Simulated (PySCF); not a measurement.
Positional isomers: butadiene amino+boryl. Gas-phase values, no solvent. One relaxed conformer stands for each flexible species; it need not be the lowest. Strings in code marks are SMILES.

Level of theory: B3LYP-D3(BJ)/def2-TZVP // PBE0-D4/def2-TZVP in PySCF. B3LYP has the VWN-RPA correlation part, as in Gaussian. Excitations are Tamm–Dancoff values on a coarser integration grid. The basis has no diffuse functions, so Rydberg states are missing or too high.

| species | S1 oscillator strength | S1 excitation (TDA) (eV) |
|---|---|---|
| `BC(=C)C(=C)N` | 0.047 | 3.24 |
| `B/C(C=C)=C/N` | 0.158 | 4.60 |
| `B/C(N)=C/C=C` | … | 3.69 |
| `B/C(N)=C\C=C` | 0.277 | 3.41 |
| `C(/N)(C=C)=C\B` | 0.531 | 4.64 |
| `B/C=C/C(=C)N` | … | … |
| `N/C=C/C=C/B` | 1.26 | 4.63 |
| `B/C=C/C=C\N` | 0.950 | … |

Q: Fill in the missing entries.

A: 
- `B/C(N)=C/C=C`, S1 oscillator strength: 0.427
- `B/C=C/C(=C)N`, S1 oscillator strength: 0.228
- `B/C=C/C(=C)N`, S1 excitation (TDA) (eV): 3.82
- `B/C=C/C=C\N`, S1 excitation (TDA) (eV): 4.37
